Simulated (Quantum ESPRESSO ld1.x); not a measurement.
Species: Rn2+. Configuration: [Hg] 6p4. Calculated with ld1.x of Quantum ESPRESSO 7.5: scalar-relativistic Kohn-Sham, LDA (Slater exchange, VWN5 correlation), spin-polarised, spherical densities, point nucleus; open shells are filled with parallel spins first.

Radial electron density D(r) = 4 pi r^2 rho(r):

r (bohr),D(r) (e/bohr),spin D(r)
0.002443,49.01,-0.0000636
0.002867,58.37,-0.0000398
0.003365,68.63,0.0000135
0.003917,78.95,0.000110
0.004597,89.96,0.000289
0.005395,100.5,0.000595
0.006331,109.8,0.00110
0.007429,116.8,0.00189
0.008718,120.9,0.00312
0.01023,121.6,0.00495
0.01201,119.0,0.00757
0.01398,114.5,0.0109
0.0164,109.7,0.0155
0.01925,107.5,0.0209
0.02259,110.7,0.0265
0.02651,120.7,0.0313
0.03111,136.2,0.0333
0.0365,152.8,0.0308
0.04284,163.9,0.0227
0.04987,164.3,0.0110
0.05852,153.9,-0.000677
0.06868,138.9,-0.00377
0.08059,130.3,0.00830
0.09458,135.3,0.0334
0.111,149.2,0.0562
0.1302,156.8,0.0560
0.1528,145.2,0.0279
0.1779,119.8,0.000224
0.2088,96.46,0.0105
0.245,92.63,0.0677
0.2876,103.4,0.115
0.3374,108.0,0.0883
0.396,93.62,0.0149
0.4647,67.41,0.00995
0.5453,45.37,0.132
0.6349,35.10,0.267
0.745,31.17,0.260
0.8743,27.17,0.0879
1.026,20.85,-0.0338
1.204,14.28,0.130
1.413,9.528,0.575
1.658,6.704,1.05
1.946,4.869,1.26
2.265,3.398,1.14
2.658,2.027,0.790
3.119,0.9939,0.420
3.661,0.3843,0.168
4.296,0.1126,0.0493
5.041,0.02395,0.0102
5.916,0.003524,0.00143
6.942,0.0003390,0.000127

D(r) has 4 maxima, at r = 0.00975, 0.0464, 0.129, 0.327 bohr, and minima at 0.0192, 0.0826, 0.232 bohr, inside which lie 1.87, 10.93, 30.03 electrons.

Timing: the calculation behind this took 1.8 s on one thread (processor not recorded).
